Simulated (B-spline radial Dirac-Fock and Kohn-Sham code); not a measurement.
The computed values come from an atomic code on a B-spline grid: relaxed Dirac-Fock hole states (ΔSCF) with Breit and QED corrections and a finite nucleus. Free atoms and ions in their tabulated ground configurations, energies from the vacuum level.

Q: Order these levels by binding energy, lowest first.
A. Hg 4f5/2
B. Eu⁷⁺ 4f
C. Th⁵⁺ 5d5/2
D. Md⁺ 5d3/2
E. Tl³⁺ 5p1/2
F. Te³⁺ 4d5/2

A: F (80.46 eV), A (108.9 eV), B (112.5 eV), E (134.2 eV), C (145.2 eV), D (171.9 eV).

Q: Order these levels by binding energy, lowest first.
A. Pu⁴⁺ 6p1/2
B. Kr⁴⁺ 4p
C. Ge⁺ 3d5/2
D. Yb⁺ 5p3/2
E. Cs⁶⁺ 5p
F. Cm⁴⁺ 5f

A: D (37.02 eV), C (46.33 eV), F (51.33 eV), B (62.48 eV), A (74.96 eV), E (80.67 eV).
